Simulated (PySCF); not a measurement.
C3H7BO3. Atoms are numbered in the order given.

```xyz
14

C     -2.6527     0.0081     0.2146
O     -1.5328     0.7168    -0.2402
B     -0.2765     0.2600    -0.1006
C      0.3139    -1.0635     0.5529
O      1.6609    -1.0091     0.1037
C      1.9683     0.3172    -0.1888
O      0.7849     0.9863    -0.5531
H     -3.1442     0.5664     1.0272
H     -2.3950    -0.9971     0.5884
H     -3.3749    -0.1032    -0.6089
H      0.2529    -1.0567     1.6622
H     -0.1349    -2.0102     0.2126
H      2.4086     0.8374     0.6885
H      2.6885     0.3412    -1.0225
```
Charge 0, spin multiplicity 1.

Geometry optimised at PBE0-D3(BJ)/def2-SVP. The structure was generated by enumeration, and PubChem lists no compound with its InChIKey, so it may never have been made. One conformer was computed; it need not be the lowest.

Computed with PBE/def2-TZVP (PySCF).

ESP charges are fitted to the potential on shells at 1.4 to 2.0 van der Waals radii. Atomic charges (e):

```json
[
 {"atom": "C1", "meta-Löwdin": "-0.13", "ESP fit": "-0.22"},
 {"atom": "O2", "meta-Löwdin": "[?]", "ESP fit": "-0.33"},
 {"atom": "B3", "meta-Löwdin": "0.37", "ESP fit": "0.58"},
 {"atom": "C4", "meta-Löwdin": "-0.16", "ESP fit": "0.15"},
 {"atom": "O5", "meta-Löwdin": "[?]", "ESP fit": "-0.45"},
 {"atom": "C6", "meta-Löwdin": "[?]", "ESP fit": "0.27"},
 {"atom": "O7", "meta-Löwdin": "-0.35", "ESP fit": "-0.47"},
 {"atom": "H8", "meta-Löwdin": "0.12", "ESP fit": "0.13"},
 {"atom": "H9", "meta-Löwdin": "0.10", "ESP fit": "0.05"},
 {"atom": "H10", "meta-Löwdin": "0.12", "ESP fit": "0.14"},
 {"atom": "H11", "meta-Löwdin": "[?]", "ESP fit": "-0.01"},
 {"atom": "H12", "meta-Löwdin": "[?]", "ESP fit": "0.03"},
 {"atom": "H13", "meta-Löwdin": "[?]", "ESP fit": "0.03"},
 {"atom": "H14", "meta-Löwdin": "[?]", "ESP fit": "0.08"}
]
```

**Question.** Fill in the missing entries. (An estimate is asked for; the answer gives what the named calculation found.)

**Answer.** 
- O2, meta-Löwdin: -0.33
- O5, meta-Löwdin: -0.37
- C6, meta-Löwdin: 0.18
- H11, meta-Löwdin: 0.11
- H12, meta-Löwdin: 0.13
- H13, meta-Löwdin: 0.09
- H14, meta-Löwdin: 0.12

Computed Mayer and Wiberg (Löwdin basis) orders of the bonds:
```tsv
bond	Mayer	Wiberg
C1–O2	0.93	1.43
O2–B3	1.32	1.88
B3–C4	1.03	1.15
C4–O5	0.98	1.41
O5–C6	1.08	1.54
B3–O7	1.28	1.79
C6–O7	1.01	1.39
C1–H8	0.96	0.93
C1–H9	0.96	0.91
C1–H10	0.97	0.93
C4–H11	0.92	0.84
C4–H12	0.94	0.85
C6–H13	0.93	0.89
C6–H14	0.95	0.90
```
